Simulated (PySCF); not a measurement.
An unknown is described by computed data only.

Formula: C12H27P.

| Item | Value |
| --- | --- |
| Rotational structure | rotational constants A, B, C: 0.723, 0.723, 0.482 GHz [PBE0-D3(BJ)/def2-SVP] |
| Triplet | lowest triplet excitation (Tamm–Dancoff): 5.15 eV [TDA B3LYP/def2-SVPD] |
| Dipole | 1.13 D [B3LYP/def2-SVPD] |
| NMR, other nuclei | isotropic shieldings of nuclei other than C and H, by class: 322 (1 P) ppm [GIAO HF/pcSseg-1] |
| Polarisability | 175.4 au [B3LYP/def2-SVPD] |
| UV, first state | lowest singlet excitation: 5.32 eV (233 nm, f = 0.028) [TDDFT B3LYP/def2-SVPD] |
| 13C NMR | chemical shifts (computed TMS as zero) by class: 30.4 (9 C), 26.3 (3 C) ppm [GIAO HF/pcSseg-1] |
| 1H NMR | chemical shifts (computed TMS as zero) by class: 1.12 (27 H) ppm [GIAO HF/pcSseg-1] |

Electronic properties: PySCF, gas phase, density fitting. Levels stand in brackets. Geometry: PBE0-D3(BJ)/def2-SVP; no solvent, vibrations or thermal averaging. Each NMR value is the plain mean over a class of atoms that symmetry, rotation or inversion makes alike.

Task: What is the compound? Reason from the data.

Result: Numbering: `[CH3:1][C:2]([CH3:3])([CH3:4])[P:5]([C:6]([CH3:7])([CH3:8])[CH3:9])[C:10]([CH3:11])([CH3:12])[CH3:13]`. 12 carbons fall into 2 classes; from least to most shielded: methyl carbon [C1/C3/C4/C7/C8/C9/C11/C12/C13] (30.4 ppm, 9 C, up to 8.1 ppm apart in this geometry), sp3 carbon bound to phosphorus [C2/C6/C10] (26.3 ppm, 3 C). All hydrogens form one class (1.12 ppm): methyl hydrogen. The other shieldings belong to: 322 ppm, phosphine phosphorus [P5]. The optimised geometry has point group C3 and is an oblate symmetric top. Structure: `CC(C)(C)P(C(C)(C)C)C(C)(C)C`. Computed isomers that give other values at the same levels: `CC(C)CP(CC(C)C)CC(C)C` (rotational constant A: 0.511 GHz; this holds for the one conformer computed); `CC[C@H](C)P([C@@H](C)CC)[C@@H](C)CC` (smallest rotational constant: 0.368 GHz; this holds for the one conformer computed); `CCCCP(CC(C)C)C(C)(C)C` (rotational constant A: 0.660 GHz; this holds for the one conformer computed). The assignments are read from this structure; whether some other isomer fits the data as well wasn't checked.

Shape of the structure used: `[CH3:1][C:2]([CH3:3])([CH3:4])[P:5]([C:6]([CH3:7])([CH3:8])[CH3:9])[C:10]([CH3:11])([CH3:12])[CH3:13]`: C1–C2–P5–C6 164°, C2–P5–C6–C7 163°, C2–P5–C10–C11 41°.

Wall times with 40 atoms in the input: HF/pcSseg-1 NMR shielding, 1.9 min; TDDFT B3LYP/def2-SVPD, 8.5 min; PBE0-D3(BJ)/def2-SVP geometry optimisation (4 runs), 6 to 14 min each. They ran on one thread of Arm Neoverse V1 or Intel Xeon 6975P-C. Each time covers all that its run computed. The hosts were shared with other jobs, which can slow a run.
